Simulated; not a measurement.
Results of a calculation; reference values are marked as such.
All-electron atom: Pa+ in [Rn] 5f2 7s2.

Level of theory: scalar-relativistic Kohn-Sham, BLYP, spin-polarised, spherical densities, finite nucleus; open shells are filled with parallel spins first (spin-orbit coupling, left out, can overturn this in heavy ions); Fermi nuclear charge, rms radius 5.6995 fm (a radial shooting solver on a logarithmic mesh with Libxc functionals).

Energy parts (eV):
total: -739922.47
kinetic: 865257.27
electron-nucleus: -1867978.59
Hartree: 275411.08
exchange-correlation: -12612.23

Orbitals (lengths in bohr, moments of r in powers of bohr; r(90%) holds 90 % of the orbital's charge):
orbital  occ.  eigenvalue (eV)      <r^2>  r(90%)       <r^4>
1s down     1        -112904.9  0.0002701  0.0257   2.077e-07
1s up       1        -112904.9  0.0002701  0.0257   2.077e-07
2s up       1        -21030.58   0.004041  0.0910  0.00002860
2s down     1        -21030.58   0.004041  0.0910  0.00002860
2p up       3        -17550.80   0.003591  0.0885  0.00002573
2p down     3        -17550.79   0.003591  0.0885  0.00002573
3s up       1        -5294.592    0.02588   0.221    0.001010
3s down     1        -5294.439    0.02588   0.221    0.001010
3p up       3        -4325.282    0.02762   0.231    0.001194
3p down     3        -4325.124    0.02762   0.231    0.001194
3d up       5        -3466.889    0.02299   0.217   0.0009207
3d down     5        -3466.767    0.02298   0.217   0.0009207
4s up       1        -1343.751     0.1199   0.466     0.02056
4s down     1        -1343.646     0.1199   0.466     0.02056
4p up       3        -1026.781     0.1396   0.506     0.02842
4p down     3        -1026.694     0.1396   0.506     0.02841
4d up       5        -701.9491     0.1527   0.539     0.03594
4d down     5        -701.8553     0.1527   0.539     0.03592
4f up       7        -355.8473     0.1539   0.562     0.04257
4f down     7        -355.6983     0.1539   0.562     0.04252
5s up       1        -301.4003     0.5204   0.963      0.3800
5s down     1        -300.8734     0.5195   0.962      0.3786
5p up       3        -204.1525     0.6626    1.09      0.6281
5p down     3        -203.4352     0.6610    1.09      0.6251
5d up       5        -100.4649     0.9359    1.32       1.329
5d down     5         -99.5279     0.9332    1.32       1.323
6s up       1         -53.1480      2.529    2.14       9.153
6s down     1         -52.0752      2.544    2.14       9.290
6p up       3         -29.7096      3.829    2.66       21.79
6p down     3         -28.8544      3.884    2.68       22.52
7s up       1          -9.7079      15.67    5.37       358.1
5f up       2          -9.7001      2.967    2.52       20.20
7s down     1          -9.5285      16.01    5.43       374.0
5f down     0          -8.7149      3.125    2.60       23.44

The highest occupied level is 7s down at -9.528 eV. Spin moment in Bohr magnetons: 2. The density falls to 0.001 e/bohr^3 at r = 5.03 bohr. Summed over all electrons, <r^2> = 85.42 bohr^2, which gives a Langevin (diamagnetic) susceptibility term of -67.7 x 10^-6 cm^3/mol. For comparison, the ionisation energy in NIST's Atomic Spectra Database is 11.9 eV (semi-empirical). In exact Kohn-Sham theory the highest level is minus the ionisation energy, but local and semilocal functionals leave it too shallow, through self-interaction and a potential that decays too fast; potentials with the right tail come closer. The spin density at the nucleus is -0.46 e/bohr^3 (1s 0.02, 2s -0.37, 3s -3.24, 4s 3.20, 5s -15.66, 6s 9.90, 7s 5.69).

Timing: the calculation behind this took 0.35 s (wall time) on one thread (processor not recorded).
